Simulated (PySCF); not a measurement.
barium atom (Ba), singlet (core potentials on Ba).

Input for PySCF:
```python
from pyscf import gto, scf, dft

mol = gto.Mole()
mol.atom = '''
    Ba    0.00000000    0.00000000    0.00000000
'''
mol.basis = 'def2-svpd'
mol.ecp = {'Ba': 'def2-svpd'}
mol.verbose = 4
mol.max_memory = 1800
mol.build()

mf = dft.RKS(mol)
mf.xc = 'pbe'
mf = mf.density_fit(auxbasis='def2-universal-jkfit')
mf.kernel()
```

Q: What does this run give for the HOMO energy, number of basis functions, HOMO-LUMO gap?

A: 
| Item | Result |
|---|---|
| HOMO energy | -3.22 eV |
| number of basis functions | 26 |
| HOMO-LUMO gap | 1.30 eV |
